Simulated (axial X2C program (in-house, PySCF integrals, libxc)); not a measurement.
**Worked dissociation energy of DbH: PBE0, two-component**

All values were computed with an in-house all-electron X2C program for linear molecules (integrals from PySCF). Two-component (2c) means X2C with spin–orbit coupling and atomic mean-field two-electron Coulomb and Gaunt terms. Basis: Db dyall-cv3z [15s16p12d9f4g], H dyall-v3z [6s2p1d] (cores contracted in-house); Gaussian nuclei, density fitting, unrestricted open shells. Masses: Db 268 u (mass number), H 1.008 u.

Molecular state: Ω = 2 (⟨Sz⟩ = -0.90, ⟨Lz⟩ = 2.90 at PBE0).

```
E(Db) (2M_J = 3) : -39643.169009 hartree
E(H) (2M_J = 1)  : -0.501324 hartree
E(DbH) at Re     : -39643.765519 hartree
ωe               : 1772.7 cm⁻¹
ωexe             : 27.5 cm⁻¹
```

Q: Work out De and D0.

A: De = -39643.169009 + (-0.501324) − (-39643.765519) = 0.09519 hartree = 2.590 eV. The zero-point energy is ωe/2 − ωexe/4 = 879 cm⁻¹ = 0.109 eV, so D0 = 2.481 eV.

Occupations by symmetry block were frozen at the best pattern of an incomplete PBE0 search. De is counted from the lowest determinant-based energies of the atoms at the same level, without counterpoise correction. Density functionals use the spin component along the axis (collinear). Without a current term, density functionals place determinants with orbital angular momentum somewhat too high. With several unpaired electrons one determinant need not be a pure state. The lowest spin-free determinant has another configuration (M_S = 1, Λ = 0), so the order of states is uncertain and this need not be the ground state.

Each atomic determinant is the lowest at this level and need not be a pure J level. Totals compare only within one Hamiltonian and basis.

Run time: the calculation behind this (2 atoms in its input) needed 11 s (wall time) on one thread of Arm Neoverse V2. The host was shared with other jobs.
